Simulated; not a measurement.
A set of 12 reactions (group exchange), with CCSD(T)/CBS values in kJ/mol:

```
                                                                      reaction      ΔE
                                 `B[SiH2][SiH3]` + `CCl` → `B[SiH2]CCl` + SiH₄    18.7
                                `N=C([SiH3])Cl` + `CI` → `N=C([SiH3])CI` + HCl    -2.3
`[SiH3]B1NC1[SeH]` + `F[SiH2]O[SiH3]` → `F[SiH]([SeH])O[SiH3]` + `[SiH3]B1CN1`   -98.1
          `C[S][Cd][F]` + `[SiH3]/N=C/Cl` → `C/C(Cl)=N\[SiH3]` + `[F][Cd][SH]`   -48.6
     `BN([SiH3])[CH2][AlH2]` + `B[SiH2]N` → `N[SiH2]B[CH2][AlH2]` + `BN[SiH3]`  -143.5
    `BSC(=C)[SiH3]` + `N[SiH](F)CF` → `B[C@@H](F)[Si@@H](N)F` + `C=C([SiH3])S`    88.3
                       `O=CC(F)[SiH2]Cl` + `C=NO` → `C=N[SiH2]Cl` + `O=CC(O)F`  -195.1
                             `N=C(F)O[SiH3]` + `C=N` → `N=CC(=N)O[SiH3]` + H–F   -56.1
           `C[SiH]([AlH2])O[SiH3]` + `CBr` → `C[SiH](C)O[SiH3]` + `[AlH2][Br]`  -251.6
                  `[CH3][AlH][SiH2]Br` + `C=S` → `[CH3][AlH2]` + `S=C[SiH2]Br`    11.3
       `O[CH]([SiH3])[GeH3]` + `C/N=C/Cl` → `C/N=[CH]\[GeH3]` + `OC([SiH3])Cl`     5.0
            `C[O][In]([F])[F]` + `C[SiH2]F` → `CC[SiH2]F` + `[OH][In]([F])[F]`   -52.3
```

Gas-phase electronic energies from the program, PBE0-D4/def2-TZVP geometries. CBS: MP2 limit from def2 TZ/QZ plus the TZ coupled-cluster correction, frozen cores. This one scheme is used for every species. Double bonds are as drawn, so ΔE can hold a change between cis and trans. Functionals use def2-TZVPP. B3LYP here is the variant with VWN-RPA as its local correlation; programs differ in this. def2 core potentials past Kr. For Br, Cd, Ge, I, In, Se outer-core shells are correlated without core-valence functions, which leaves a few kJ/mol of doubt a bond. Scalar relativity is left out up to krypton. One conformer a species, not always the lowest. Close contacts that the SMILES don't draw, and that count in the energies: Cl···B 2.22 Å in `B[SiH2]CCl`; H···Al 1.95 Å in `BN([SiH3])[CH2][AlH2]`; H···Al 1.86 Å in `N[SiH2]B[CH2][AlH2]`; Br···Al 2.67 Å in `[CH3][AlH][SiH2]Br`.

Problem. Give the mean, mean absolute and largest difference (level minus CCSD(T)/CBS, kJ/mol) for: r2SCAN-D4, PBE0-D4, B3LYP-D4, ωB97M-V, PBE, r2SCAN, B3LYP, HF/def2-TZVPP, MP2/def2-TZVPP, SCS-MP2/def2-TZVPP, HF/def2-QZVPP, SCS-MP2/def2-QZVPP, HF/CBS(def2), MP2/CBS(def2). (An estimate is asked.)

Solution. The calculation gave: 
| level | mean | mean absolute | largest |
| --- | --- | --- | --- |
| r2SCAN-D4 | 2.6 | 6.8 | 16.2 |
| PBE0-D4 | 3.6 | 6.5 | 12.1 |
| B3LYP-D4 | 4.7 | 5.7 | 13.7 |
| ωB97M-V | 0.0 | 4.7 | 15.9 |
| PBE | 8.2 | 11.4 | 23.8 |
| r2SCAN | 3.1 | 7.1 | 18.0 |
| B3LYP | 7.3 | 8.7 | 22.9 |
| HF/def2-TZVPP | 5.2 | 15.8 | 37.7 |
| MP2/def2-TZVPP | -2.9 | 5.2 | -10.3 |
| SCS-MP2/def2-TZVPP | 0.7 | 4.1 | -8.9 |
| HF/def2-QZVPP | 5.1 | 16.1 | 38.1 |
| SCS-MP2/def2-QZVPP | -0.3 | 3.9 | -10.7 |
| HF/CBS(def2) | 5.1 | 16.2 | 38.1 |
| MP2/CBS(def2) | -4.7 | 5.9 | -13.0 |

The largest T1 diagnostic in the set is 0.018, for `[OH][In]([F])[F]` (customary mark 0.02).

CCSD(T)/CBS is a level of theory with its own doubt, and the functionals carry their triple-zeta basis error, so these figures describe this set and don't rank the functionals.

Wall times of runs on species here (2 to 15 atoms): PBE0-D4/def2-TZVPP single point (48 runs), 0.15 to 8.6 s each on 2 to 4 threads, plus one NVIDIA H100 GPU for one of the runs; B3LYP-D4/def2-TZVPP single point (48 runs), 0.25 to 16 s each on 2 to 4 threads, plus one NVIDIA H100 GPU for one of the runs; wB97M-V/def2-TZVPP single point (48 runs), 0.55 to 26 s each on 2 to 4 threads, plus one NVIDIA H100 GPU for one of the runs; CCSD(T)/def2-QZVPP single point (11 runs), 0.75 s to 6.2 min each on 2 to 4 threads, plus one NVIDIA H100 GPU for 2 of the runs; PBE0-D4/def2-TZVP relaxation (48 runs), 0.65 s to 2.9 min each on 2 to 4 threads, plus one NVIDIA H100 GPU for 2 of the runs; PBE0-D4/def2-TZVP vibrational analysis (38 runs), 1.2 s to 4.1 min each on 2 to 4 threads, plus one NVIDIA H100 GPU for one of the runs. They ran on various AMD EPYC, Arm Neoverse and Intel Xeon processors (where recorded). Some hosts and some GPUs were shared, so the times are rough. The program was a development build.
